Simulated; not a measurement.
Rg, 111 electrons, occupied as [Rn] 5f14 6d10 7s1 (a chosen configuration; the ground configuration is not known).

All-electron calculation, Dirac Kohn-Sham, BLYP, spin-unpolarised, spherical densities, finite nucleus; Fermi nuclear charge, rms radius 6.05 fm (estimated from 0.836 A^(1/3) + 0.57 fm). Program: a radial shooting solver on a logarithmic mesh with Libxc functionals.

Energy parts (Ry):
| part | energy |
|---|---|
| total | -92398.2999 |
| kinetic | 130525.1807 |
| electron-nucleus | -254634.8726 |
| Hartree | 33095.6366 |
| exchange-correlation | -1384.2447 |

Orbitals (lengths in bohr, moments of r in powers of bohr):
orbital  occ.  eigenvalue (Ry)   <1/r>       <r>
1s1/2       2        -13724.03   181.6  0.009997
2s1/2       2        -2775.161   48.51   0.04099
2p1/2       2        -2704.670   49.16   0.03187
2p3/2       4        -1947.558   28.44   0.04508
3s1/2       2        -740.8738   17.03    0.1085
3p1/2       2        -705.9484   17.09    0.1003
3p3/2       4        -523.3664   11.58    0.1239
3d3/2       4        -468.0339   11.48    0.1056
3d5/2       6        -436.4616   10.64    0.1120
4s1/2       2        -209.8575   7.246    0.2330
4p1/2       2        -192.7256   7.177    0.2284
4p3/2       4        -140.9359   5.302    0.2715
4d3/2       4        -114.1207   5.135    0.2630
4d5/2       6        -105.6716   4.836    0.2746
4f5/2       6        -70.45381   4.622    0.2540
4f7/2       8        -67.97871   4.510    0.2593
5s1/2       2        -53.42720   3.342    0.4621
5p1/2       2        -45.79917   3.242    0.4698
5p3/2       4        -31.09716   2.514    0.5552
5d3/2       4        -19.94933   2.309    0.5888
5d5/2       6        -17.85673   2.186    0.6147
5f5/2       6         -4.80091   1.801    0.7234
5f7/2       8         -4.37275   1.753    0.7413
6s1/2       2         -9.16374   1.470    0.9543
6p1/2       2         -6.46975   1.356     1.023
6p3/2       4         -3.53118   1.037     1.266
6d3/2       4         -0.59168  0.7428     1.764
6d5/2       6         -0.39170  0.6726     1.953
7s1/2       1         -0.61163  0.4954     2.591
7p1/2       0         -0.17395  0.3576     3.597

The highest occupied level is 6d5/2 at -5.329 eV. The density falls to 0.001 e/bohr^3 at r = 4.40 bohr. The electron density at the nucleus is 3.199e+07 e/bohr^3.

The calculation behind this needed 0.3 s on one thread (processor not recorded).
